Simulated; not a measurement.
Consider the substitution at a C–B bond: `CBC1[SiH2][SiH2]1` + `[OH][Sc]([Cl])[Cl]` → `C[O][Sc]([Cl])[Cl]` + `BC1[SiH2][SiH2]1`.

Gas-phase electronic energies from the program, PBE0-D4/def2-TZVP geometries. CCSD(T)/CBS adds triple-zeta CCSD(T) − MP2 to the extrapolated MP2 energy (def2 sets, frozen cores). For Sc outer-core shells are correlated without core-valence functions, which leaves a few kJ/mol of doubt a bond. Scalar relativity is left out up to krypton. Each species was taken in one conformer, which may not be the lowest.

| species | MP2/def2-SVP energy (Eh) |
| --- | --- |
| `CBC1[SiH2][SiH2]1` | -683.79397 |
| `[OH][Sc]([Cl])[Cl]` | -1754.68206 |
| `C[O][Sc]([Cl])[Cl]` | -1793.81836 |
| `BC1[SiH2][SiH2]1` | -644.62638 |

Problem. Work out ΔE.

Solution. ΔE = (-1793.81836) + (-644.62638) − (-683.79397) − (-1754.68206) = 0.03129 Eh = +82.2 kJ/mol. CCSD(T)/CBS gives +92.4 kJ/mol.

Largest T1 diagnostic among the species: 0.015.

In def2-TZVPP, CCSD(T) changes the Hartree–Fock value by +4.9 kJ/mol (the triples alone add −1.4 kJ/mol) and MP2 changes it by +10.1 kJ/mol. From PBE to PBE0 (25 % exact exchange), in def2-TZVPP and without D4, ΔE moves by +4.5 kJ/mol.

Wall times of runs on species here (5 to 14 atoms): PBE0-D4/def2-TZVPP single point (4 runs), 0.85 to 4.5 s each; CCSD(T)/def2-TZVPP single point (4 runs), 16 s to 12 min each. They ran on 2 to 4 threads of Arm Neoverse V1 or Arm Neoverse V2 (where recorded). Some hosts were shared, so the times are rough. The program was a development build.
